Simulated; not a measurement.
A set of 12 reactions (ligand exchange), with CCSD(T)/CBS values in kJ/mol:

```csv
reaction,ΔE
`N#C[O][InH][F]` + H–F → `[F][InH][F]` + `N#CO`,9.9
`C[CH2][InH2]` + CH₃OH → `C[O][InH2]` + `CC`,-72.0
`[SiH3]B[CH2][SnH3]` + `CCS` → `CC[S][SnH3]` + `CB[SiH3]`,-33.3
`C=C1CC1(F)[SiH3]` + `C=C[Si](O)(O)O` → `C=C[Si](O)(O)O[SiH3]` + `C=C1CC1F`,-107.1
`N#[C][Ga]([F])[F]` + CH₃OH → `C[O][Ga]([F])[F]` + `C#N`,-20.5
`C[CH2][Al]([F])[F]` + `N=C=O` → `O=C=[N][Al]([F])[F]` + `CC`,-141.9
`O[SiH](O)S[SiH](O)O` + `[OH][AlH2]` → `O[SiH](O)[O][AlH2]` + `O[SiH](O)S`,-56.9
`B[CH]([AlH2])BN` + `NC=O` → `NBNC=O` + `B[CH2][AlH2]`,-43.9
`BO[C](=C)[GeH3]` + `[OH][GeH3]` → `[GeH3][O][GeH3]` + `BOC=C`,-48.2
`O[SiH2][GaH][OH]` + `NBO` → `OBN[SiH2]O` + `[OH][GaH2]`,-42.3
`BC1(O)CC1` + `N=CF` → `BN=CF` + `OC1CC1`,-80.1
`C[O][Mg][CH3]` + `CNC` → `[CH3][Mg][N](C)C` + CH₃OH,77.5
```

Program: an electronic-structure code. Geometries: PBE0-D4/def2-TZVP. ΔE: electronic, gas phase. CBS: MP2 limit from def2 TZ/QZ plus the TZ coupled-cluster correction, frozen cores. This one scheme is used for every species. Functionals use def2-TZVPP. B3LYP here is the variant with VWN-RPA as its local correlation; programs differ in this. Elements past krypton have def2 core potentials. For Ga, Ge, In, Mg, Sn outer-core shells are correlated without core-valence functions, which leaves a few kJ/mol of doubt a bond. Scalar relativity is left out up to krypton. One conformer a species, not always the lowest.

Give the mean, mean absolute and largest difference (level minus CCSD(T)/CBS, kJ/mol) for: B3LYP-D4, ωB97X-V, ωB97M-V, B2PLYP, PBE, r2SCAN, PBE0, B3LYP, CCSD/def2-TZVPP, CCSD(T)/def2-TZVPP, HF/def2-QZVPP, SCS-MP2/def2-QZVPP, HF/CBS(def2), MP2/CBS(def2). (Best estimate.)

The program gave:
```json
{"level": "B3LYP-D4", "mean": "-3.5", "mean absolute": "5.2", "largest": "-18.9"}
{"level": "ωB97X-V", "mean": "-2.0", "mean absolute": "3.5", "largest": "-10.1"}
{"level": "ωB97M-V", "mean": "0.1", "mean absolute": "3.1", "largest": "-9.5"}
{"level": "B2PLYP", "mean": "-4.9", "mean absolute": "5.6", "largest": "-13.9"}
{"level": "PBE", "mean": "4.9", "mean absolute": "9.1", "largest": "20.1"}
{"level": "r2SCAN", "mean": "-0.3", "mean absolute": "4.7", "largest": "9.8"}
{"level": "PBE0", "mean": "2.5", "mean absolute": "6.0", "largest": "12.2"}
{"level": "B3LYP", "mean": "-6.2", "mean absolute": "8.5", "largest": "-24.2"}
{"level": "CCSD/def2-TZVPP", "mean": "-3.5", "mean absolute": "4.5", "largest": "-10.3"}
{"level": "CCSD(T)/def2-TZVPP", "mean": "-0.8", "mean absolute": "2.2", "largest": "3.6"}
{"level": "HF/def2-QZVPP", "mean": "-19.6", "mean absolute": "22.7", "largest": "-38.2"}
{"level": "SCS-MP2/def2-QZVPP", "mean": "-3.9", "mean absolute": "4.3", "largest": "-9.0"}
{"level": "HF/CBS(def2)", "mean": "-19.7", "mean absolute": "22.8", "largest": "-38.6"}
{"level": "MP2/CBS(def2)", "mean": "0.9", "mean absolute": "2.5", "largest": "5.9"}
```

The largest T1 diagnostic in the set is 0.018, for `N=C=O` (customary mark 0.02).

CCSD(T)/CBS is a level of theory with its own doubt, and the functionals carry their triple-zeta basis error, so these figures describe this set and don't rank the functionals.

Wall times of runs on species here (2 to 15 atoms): PBE0-D4/def2-TZVPP single point (45 runs), 0.15 to 7 s each on 2 to 4 threads, plus one NVIDIA H100 GPU for 2 of the runs; B97M-V/def2-TZVPP single point (37 runs), 0.45 to 20 s each on 2 to 4 threads; wB97M-V/def2-TZVPP single point (45 runs), 0.55 to 24 s each on 2 to 4 threads, plus one NVIDIA H100 GPU for 2 of the runs; CCSD(T)/def2-QZVPP single point (14 runs), 0.75 s to 5.7 min each on 2 to 4 threads, plus one NVIDIA H100 GPU for 6 of the runs; PBE0-D4/def2-TZVP relaxation (45 runs), 0.76 s to 3 min each on 2 to 4 threads, plus one NVIDIA H100 GPU for 4 of the runs; PBE0-D4/def2-TZVP vibrational analysis (37 runs), 1.2 s to 5.2 min each on 2 to 4 threads, plus one NVIDIA H100 GPU for 2 of the runs. They ran on various AMD EPYC, Arm Neoverse and Intel Xeon processors (where recorded). Some hosts and some GPUs were shared with other jobs. The program was a development build.
